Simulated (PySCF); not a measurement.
Computed properties of Ga2(mu-F)2(F)4 (F6Ga2), SMILES [F][Ga]([F])[F].[F][Ga]([F])[F] (of the two monomers; the molecule is their bridged dimer), neutral, multiplicity 1

Ga2(mu-F)2(F)4 (F6Ga2), SMILES [Ga]([F])([F])[F].[F][Ga]([F])[F] (of the two monomers; the molecule is their bridged dimer), neutral, multiplicity 1. Coordinates come from a B3LYP-D3(BJ)/def2-SVP optimisation. The isomer is the one that the SMILES or the coordinates give; other isomers of the formula were not compared. Other conformers were not sampled. All values are computed for the isolated molecule unless a solvent is named; none is compared with measurement here.

**Structure.** The optimised structure has D2h symmetry. All 18 harmonic modes at B3LYP-D3(BJ)/def2-SVP (PySCF) are real, so it is a minimum.

**Vibrations.** The strongest infrared lines (harmonic, unscaled, degenerate partners summed) lie at 499 cm⁻¹ (205 km/mol, F 83 %, Ga 17 %), 787 cm⁻¹ (144 km/mol, F 69 %, Ga 31 %), 462 cm⁻¹ (108 km/mol, F 74 %, Ga 26 %). The softest mode is at 46 cm⁻¹ and the zero-point energy is 9.2 kcal/mol.

**Electronic structure.** B3LYP/def2-TZVP (PySCF) places the frontier levels at -11.58 and -3.03 eV, a gap of 8.55 eV, and gives a dipole moment of 0.00 D.

**Excitations.** TDA-PBE0/def2-SVPD (PySCF) has S1 at 7.75 eV (160 nm, f = 0.000, dark); the most intense of the 6 singlets computed lies at 7.97 eV (f = 0.16). T1 (TDA) is at 7.34 eV, 0.41 eV under S1. No vertical singlet excitation falls in the visible range (under 3.1 eV).

**NMR.** GIAO shifts at KT2/pcSseg-1 (PySCF) (non-relativistic, atoms alike by connectivity averaged): ¹⁹F from -222.2 to -194.0 ppm against CFCl3.
